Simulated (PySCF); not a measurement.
## How methods differ on the ionisation energy of Rf(76+)

Rf(76+) [Ar] 3d10 (1S) → Rf(77+) [Ar] 3d9 (2D), as a difference of total energies. Calculation: PySCF 2.14, in an even-tempered Gaussian basis (16 s from 27 bohr⁻², ratio 2.5; 10 p from 35 bohr⁻², ratio 2.5; 7 d from 35 bohr⁻², ratio 2.5; 4 f from 140 bohr⁻², ratio 2.7; 3 g from 210 bohr⁻², ratio 2.7); no relativity, point nucleus. Correlated levels: outer shells: [Ne] frozen; virtual orbitals above 40 to 60 times the deepest correlated orbital energy dropped. The calculations carry no spin-orbit coupling.

```tsv
method	ionisation energy (eV)
UHF	10203.2
LDA	10196.9
PBE	10196.3
PBE0	10198.6
r2SCAN	10199.5
M06	10199.8
BP86	10196.9
MP2 (outer shells)	10204.8
SCS-MP2 (outer shells)	10204.5
```

A first-order spin-orbit estimate (lowest level to lowest level, LS coupling) adds -116.3 eV.

All relativistic terms are absent from these numbers, so their closeness to the reference says little about the methods.

For comparison: 10170 ± 110 eV (theoretical estimate listed by NIST; NIST Atomic Spectra Database, ionization energies).
